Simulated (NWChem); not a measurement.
CH$_{8}$BN; SMILES of its parts CB.N

```xyz
11

B      0.7015    -0.0777     0.0000
H      1.3812     0.0424    -1.0181
H      1.3812     0.0424     1.0181
C     -0.2746    -1.3592     0.0000
H      0.3288    -2.2818     0.0000
H     -0.9278    -1.4225    -0.8907
H     -0.9278    -1.4225     0.8907
N     -0.2460     1.2688     0.0000
H     -0.8486     1.2944    -0.8243
H      0.3234     2.1152     0.0000
H     -0.8486     1.2944     0.8243
```
Atoms are numbered in this order, from 1.

All runs: NWChem. Pople sets run with spherical d functions. The geometry was optimised at PBE0/def2-SVP. B3LYP is NWChem's, with the RPA form of VWN correlation. Vertical excitations in the gas phase; the lowest state need not have the same character in each row.

For level LDA (Slater exchange, VWN5)/6-31+G*, TDA:

| Property | Value |
|---|---|
| lowest excitation, singlet (eV) | 4.68 |
| lowest state with f > 0.02, singlet (eV) | 6.49 |
| orbital gap (eV) | 4.67 |

**Question.** How do the values read with level B3LYP/6-31+G*, TDA instead?

**Answer.** 
| Property | Result |
|---|---|
| lowest excitation, singlet (eV) | 5.38 |
| lowest state with f > 0.02, singlet (eV) | 7.02 |
| orbital gap (eV) | 6.25 |
